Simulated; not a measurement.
Reaction (ligand exchange at the Si–C bond): `[SiH3]CCCl` + `OC(O)(F)Cl` → `OC(F)(Cl)O[SiH3]` + `CCCl`

Gas-phase electronic energies from the program, PBE0-D4/def2-TZVP geometries. CCSD(T)/CBS is the MP2 limit (def2-TZVPP, def2-QZVPP) plus CCSD(T) − MP2 in def2-TZVPP, frozen cores. Functionals use def2-TZVPP. Each species was taken in one conformer, which may not be the lowest.

| level | ΔE (kcal/mol) |
| --- | --- |
| r2SCANh | -21.4 |
| HF/def2-TZVPP | -25.5 |

What does CCSD(T)/CBS give? (An estimate is asked.)

The program gave: -22.0 kcal/mol. The listed levels differ from it by 0.6, -3.5 kcal/mol.

What do rigid-rotor, harmonic-oscillator terms from PBE0-D4/def2-TZVP frequencies (298.15 K, 1 bar) make of the CCSD(T)/CBS value? (Best estimate.)

Computed: ΔZPE = +0.2 kcal/mol, ΔH = -21.8 kcal/mol, ΔS = 1 J/(mol·K), ΔG = -21.9 kcal/mol. Modes under 50 cm⁻¹ make the entropy rough.

Largest T1 diagnostic among the species: 0.012.

Leaving LDA and LC-ωPBE aside and taking each functional with its dispersion term where it has one, the values, not all of them listed here, spread over 5.4 kcal/mol, from BHLYP-D4 to revPBE-D4. At CCSD(T), def2-SVP lies +1.1 kcal/mol from the extrapolated value and def2-TZVPP +0.2 kcal/mol. From BLYP to BHLYP (50 % exact exchange), in def2-TZVPP and without D4, ΔE moves by −2.1 kcal/mol.

CCSD(T)/CBS has its own doubt, a few kJ/mol and more with outer-core shells, so smaller differences from it don't rank the levels.

Wall-clock times of runs on species here (7 to 11 atoms): revPBE-D4/def2-TZVPP single point (4 runs), 0.85 to 2.3 s each; PBE0-D4/def2-TZVPP single point (4 runs), 1.3 to 3.4 s each; MP2/def2-QZVPP single point (4 runs), 8 to 20 s each; PBE0-D4/def2-TZVP vibrational analysis (4 runs), 66 s to 2.2 min each. They ran on 2 to 4 threads of various AMD EPYC, Arm Neoverse and Intel Xeon processors. The hosts were shared, and the program was a development build.
